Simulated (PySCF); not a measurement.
## Correlation energy of At⁺ (astatine, charge +1)

[Xe] 4f14 5d10 6s2 6p4, high-spin 3P determinant. Computed with PySCF 2.14 in aug-cc-pV5Z-PP with ECP60MDF (8s8p6d4f3g2h, 139 functions), with scalar relativity through the core potential. Frozen: 5s2 5p6 5d10; 6 electrons correlated.

MP2 pair energies summed by pair of shells (mhartree):

```tsv
pair	energy	share (%)
6p-6p	-41.92	46.2
6s-6p	-41.37	45.6
6s-6s	-7.50	8.3
```

Total MP2 correlation energy: -90.79 mhartree.

Same-spin part -18.90 and opposite-spin part -71.89 mhartree; SCS-MP2 scales them by 1/3 and 6/5 to -92.57 mhartree.

Spin-orbit coupling is strong in this species, so the high-spin LS determinant is a model state.

Time and hardware: the PySCF run behind this took 1 s on 2 threads of Arm Neoverse V2. The host was shared with other jobs, which can slow a run. Work shared with other runs, such as the integrals, isn't counted.
